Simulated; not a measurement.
Cs2+, configuration [Kr] 4d10 5s2 5p4 5d1 (not the ground configuration). Method: scalar-relativistic Kohn-Sham, LDA (Slater exchange, Perdew-Wang correlation), spin-unpolarised, spherical densities, point nucleus; computed with a radial shooting solver on a logarithmic mesh with Libxc functionals.

Normalised radial functions P(r) = r R(r), r in bohr:

```
   r/bohr * 4d, o 5p (the largest magnitude, 1.17, reaches the edge; | marks zero, & curves that meet)
 0.001436                             &
  0.00193                             &
 0.002616                             &
 0.003545                             &
 0.004805                             &
  0.00646                             &
 0.008755                             *o
  0.01187                             *o
  0.01608                             *o
  0.02162                             * o
   0.0293                             |* o
  0.03971                             | * o
  0.05382                             |   &
  0.07236                             |   o *
  0.09807                             | o       *
   0.1329                           o |             *
   0.1801                       o     |              *
   0.2422                       o     |           *
   0.3282                            o|*
   0.4448               *             |      o
   0.6029   *                         |         o
   0.8105  *                          |  o
    1.098          *         o        |
    1.489           o        *        |
    2.018           o              *  |
    2.713                  o         *|
    3.676                        o    *
    4.982                            o*
    6.753                             &
    9.079                             &
     12.3                             &
```

4d: eigenvalue -94.170 eV, 1 radial node at r = 0.333 bohr, <r> = 0.835 bohr, 90 % of the charge inside 1.26 bohr. 5p: eigenvalue -30.799 eV, 3 radial nodes at r = 0.114, 0.342, 0.886 bohr, <r> = 1.96 bohr, 90 % of the charge inside 2.85 bohr.

Timing: the run behind this took 0.11 s of wall time on one thread (processor not recorded).
